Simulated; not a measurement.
Coupled-cluster diagnostics for Hg(OMe)2 (C₂H₆HgO₂).

Geometry of the singlet (PBE-D4/def2-SVP):

```xyz
11

Hg   -0.186   -0.086   -0.695
O     1.668    0.241   -1.369
C     2.477    1.181   -0.695
H     2.713    0.905    0.362
H     2.062    2.219   -0.686
H     3.446    1.224   -1.243
O    -2.108   -0.449   -0.281
C    -2.422   -1.156    0.900
H    -2.130   -0.626    1.839
H    -1.989   -2.185    0.946
H    -3.530   -1.268    0.922
```

In the def2 sets Hg takes a core potential; there is no spin–orbit coupling. Correlated methods freeze 4 core orbitals; core or outer-core shells of Hg are correlated, in sets that lack core-valence functions.

Question: Estimate the CCSD(T) correlation energy, the shares of MP2 and (T), T1 and the reference's ⟨S²⟩ for: charge 0, singlet, own geometry in def2-TZVP; and the rough time on 4 threads of Intel Xeon Platinum 8259CL on a shared host.

Answer: 
```json
{"state": "charge 0, singlet, own geometry", "basis": "def2-TZVP", "correlation (eV)": "-35.820", "MP2 share (%)": "97.0", "(T) share (%)": "3.5", "T1": "0.019", "⟨S²⟩ (pure)": "0.00 (0.00)", "wall time": "2.7 min"}
```
Customary marks for T1 are 0.02 (closed shells), 0.045 (open shells) and about 0.05 (3d metals). T1 stays under 0.02 throughout.
